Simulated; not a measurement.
Gas-phase electronic energies from the program, PBE0-D4/def2-TZVP geometries. CCSD(T)/CBS is the MP2 limit (def2-TZVPP, def2-QZVPP) plus CCSD(T) − MP2 in def2-TZVPP, frozen cores. Double bonds are as drawn, so ΔE can hold a change between cis and trans. Functionals use def2-TZVPP. For Br, Ge outer-core shells are correlated without core-valence functions, which leaves a few kJ/mol of doubt a bond. Scalar relativity is left out up to krypton. Each species was taken in one conformer, which may not be the lowest.

Consider the substitution at a C–C bond: `C/C(F)=C/Br` + `[CH3][GeH2][SH]` → `C[S][GeH2][CH3]` + `F/C=C/Br`.

`C/C(F)=C/Br`:

Cartesian coordinates in Å:
```
C -0.439 -0.986 0.565
C 0.396 -0.023 -0.187
F 1.564 -0.538 -0.582
C 0.081 1.231 -0.475
Br 1.199 2.380 -1.433
H -0.651 -1.863 -0.052
H 0.091 -1.327 1.458
H -1.381 -0.529 0.866
H -0.860 1.656 -0.161
```

`[CH3][GeH2][SH]`:

Z-matrix (Å, degrees):
```
C
Ge 1 1.945
H 1 1.090 2 110.0
H 1 1.091 2 110.0 3 119.9
H 1 1.090 2 110.0 3 -120.1
S 2 2.231 1 105.6 3 60.1
H 2 1.541 1 111.7 3 178.9
H 2 1.541 1 111.7 3 -58.7
H 6 1.343 2 95.0 1 -179.9
```

`C[S][GeH2][CH3]`:

Z-matrix (Å, degrees):
```
C
S 1 1.814
H 1 1.090 2 106.8
H 1 1.091 2 111.2 3 118.4
H 1 1.090 2 111.7 3 -118.5
Ge 2 2.219 1 99.5 3 -177.0
C 6 1.952 2 111.2 1 -65.5
H 6 1.537 2 105.3 1 173.7
H 6 1.544 2 108.5 1 55.7
H 7 1.092 6 110.0 2 -179.0
H 7 1.091 6 110.5 2 61.2
H 7 1.090 6 109.8 2 -58.9
```

`F/C=C/Br`:

```xyz
6

F    -0.604   -1.617   -0.641
C    -0.044   -0.689    0.135
C    -0.026    0.577   -0.233
Br    0.757    1.889    0.847
H     0.370   -1.087    1.054
H    -0.454    0.927   -1.162
```

```tsv
species	r2SCAN energy (Eh)
`C/C(F)=C/Br`	-2790.66332
`[CH3][GeH2][SH]`	-2516.90307
`C[S][GeH2][CH3]`	-2556.20081
`F/C=C/Br`	-2751.34744
```

**Question.** Work out ΔE.

**Answer.** ΔE = (-2556.20081) + (-2751.34744) − (-2790.66332) − (-2516.90307) = 0.01814 Eh = +47.6 kJ/mol. CCSD(T)/CBS gives +42.2 kJ/mol.

Largest T1 diagnostic among the species: 0.010.

In def2-TZVPP, CCSD(T) changes the Hartree–Fock value by −3.6 kJ/mol (the triples alone add −1.3 kJ/mol) and MP2 changes it by −3.3 kJ/mol.

Wall-clock times of runs on species here (6 to 12 atoms): PBE0-D4/def2-TZVPP single point (4 runs), 1.6 to 3.6 s each; PBE0-D4/def2-TZVP relaxation (4 runs), 13 to 26 s each; MP2/def2-QZVPP single point (3 runs), 12 to 23 s each; PBE0-D4/def2-TZVP vibrational analysis (3 runs), 74 to 92 s each. They ran on 2 to 4 threads of various AMD EPYC and Arm Neoverse processors. The hosts were shared, so the times are rough. The program was a development build.
